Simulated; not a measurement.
Reactions of C$_{3}$H$_{7}$ClMg (`C[CH](C)[Mg][Cl]`).

Program: an electronic-structure code. Geometries: PBE0-D4/def2-TZVP. ΔE: electronic, gas phase. CCSD(T)/CBS is the MP2 limit (def2-TZVPP, def2-QZVPP) plus CCSD(T) − MP2 in def2-TZVPP, frozen cores. This one scheme is used for every species. Functionals use def2-TZVPP. B3LYP here is the variant with VWN-RPA as its local correlation; programs differ in this. Elements past krypton have def2 core potentials. For Br, Ge, Mg, Mo, Se, Y outer-core shells are correlated without core-valence functions, which leaves a few kJ/mol of doubt a bond. Scalar relativity is left out up to krypton. Each species was taken in one conformer, which may not be the lowest.

```json
{"reaction": "`C[CH](C)[Mg][Cl]` + H₂S → `[SH][Mg][Cl]` + `CCC`", "CCSD(T)/CBS(def2) (kJ/mol)": "-169"}
{"reaction": "`C[CH](C)[Mg][Cl]` + `[OH][Y]([OH])[OH]` → `C[O][Y]([OH])[OH]` + `C[CH2][Mg][Cl]`", "CCSD(T)/CBS(def2) (kJ/mol)": "?"}
{"reaction": "`C[CH](C)[Mg][Cl]` + NH₃ → `[NH2][Mg][Cl]` + `CCC`", "CCSD(T)/CBS(def2) (kJ/mol)": "-95"}
{"reaction": "`C[CH](C)[Mg][Cl]` + CH₃OH → `C[O][Mg][Cl]` + `CCC`", "CCSD(T)/CBS(def2) (kJ/mol)": "-157"}
{"reaction": "`C[CH](C)[Mg][Cl]` + `[OH][Mo]([F])(=[S])([Cl])[Cl]` → `C[O][Mo]([F])(=[S])([Cl])[Cl]` + `C[CH2][Mg][Cl]`", "CCSD(T)/CBS(def2) (kJ/mol)": "10"}
{"reaction": "`C[CH](C)[Mg][Cl]` + `C=C(O)Br` → `C=C(Br)OC` + `C[CH2][Mg][Cl]`", "CCSD(T)/CBS(def2) (kJ/mol)": "29"}
{"reaction": "`C[CH](C)[Mg][Cl]` + `[OH][GeH2][SeH]` → `C[Se][GeH2][OH]` + `C[CH2][Mg][Cl]`", "CCSD(T)/CBS(def2) (kJ/mol)": "?"}
{"reaction": "`C[CH](C)[Mg][Cl]` + HBr → `[Cl][Mg][Br]` + `CCC`", "CCSD(T)/CBS(def2) (kJ/mol)": "?"}
{"reaction": "`C[CH](C)[Mg][Cl]` + `[CH3][Al]([OH])[F]` → `CC(C)[O][Al]([CH3])[F]` + `[MgH][Cl]`", "CCSD(T)/CBS(def2) (kJ/mol)": "35"}
{"reaction": "`C[CH](C)[Mg][Cl]` + NH₃ → `CC(C)N` + `[MgH][Cl]`", "CCSD(T)/CBS(def2) (kJ/mol)": "25"}
```

Problem. Fill in the missing values. (Best estimate.)

Solution. The program gave: `C[CH](C)[Mg][Cl]` + `[OH][Y]([OH])[OH]` → `C[O][Y]([OH])[OH]` + `C[CH2][Mg][Cl]`: +44.8 kJ/mol; `C[CH](C)[Mg][Cl]` + `[OH][GeH2][SeH]` → `C[Se][GeH2][OH]` + `C[CH2][Mg][Cl]`: -6.8 kJ/mol; `C[CH](C)[Mg][Cl]` + HBr → `[Cl][Mg][Br]` + `CCC`: -244.1 kJ/mol.

Largest T1 diagnostic: 0.024, for `C[O][Mo]([F])(=[S])([Cl])[Cl]`.

Wall times of runs on species here (2 to 17 atoms): PBE0-D4/def2-TZVPP single point (23 runs), 0.25 to 31 s each on 2 to 8 threads, plus one NVIDIA H100 GPU for 2 of the runs; PBE0-D4/def2-TZVP relaxation (23 runs), 0.6 s to 3.8 min each on 2 to 8 threads, plus one NVIDIA H100 GPU for 2 of the runs; MP2/def2-QZVPP single point (18 runs), 2.6 to 29 s each on 2 to 8 threads, plus one NVIDIA H100 GPU for 2 of the runs; PBE0-D4/def2-TZVP vibrational analysis (20 runs), 2.9 s to 3.2 min each on 2 to 8 threads, plus one NVIDIA H100 GPU for one of the runs. They ran on various AMD EPYC, Arm Neoverse and Intel Xeon processors (where recorded). Some hosts and some GPUs were shared with other jobs. The program was a development build.
